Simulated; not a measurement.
No68+, 34 electrons, occupied as [Ar] 3d10 4s2 4p4 (the NIST ground configuration). Calculated with a radial shooting solver on a logarithmic mesh with Libxc functionals: Dirac Kohn-Sham, PBE, spin-unpolarised, spherical densities, finite nucleus; open shells fill j = l - 1/2 first; Fermi nuclear charge, rms radius 5.9 fm (estimated from 0.836 A^(1/3) + 0.57 fm).

Unscreened Slater integrals over Kohn-Sham orbitals (eV). Large and small components are both included.

integral,value
"F0(4p3/2,4p3/2)",90.915
"F2(4p3/2,4p3/2)",46.512
"F0(4p3/2,4p1/2)",95.586
"G2(4p3/2,4p1/2)",44.451
"F0(4p3/2,4s1/2)",94.574
"G1(4p3/2,4s1/2)",60.363
"F0(4p3/2,3d5/2)",114.99
"F2(4p3/2,3d5/2)",34.149
"G1(4p3/2,3d5/2)",10.802
"G3(4p3/2,3d5/2)",11.090
"F0(4p1/2,4p1/2)",101.59
"F0(4p1/2,4s1/2)",100.21
"G1(4p1/2,4s1/2)",65.313
"F0(4p1/2,3d5/2)",125.54
"G3(4p1/2,3d5/2)",13.299
"F0(4s1/2,4s1/2)",99.025
"F0(4s1/2,3d5/2)",122.62
"G2(4s1/2,3d5/2)",12.586
"F0(3d5/2,3d5/2)",204.18
"F2(3d5/2,3d5/2)",105.22
"F4(3d5/2,3d5/2)",67.986

Run time: the run behind this needed 0.09 s of wall time on one thread (processor not recorded).
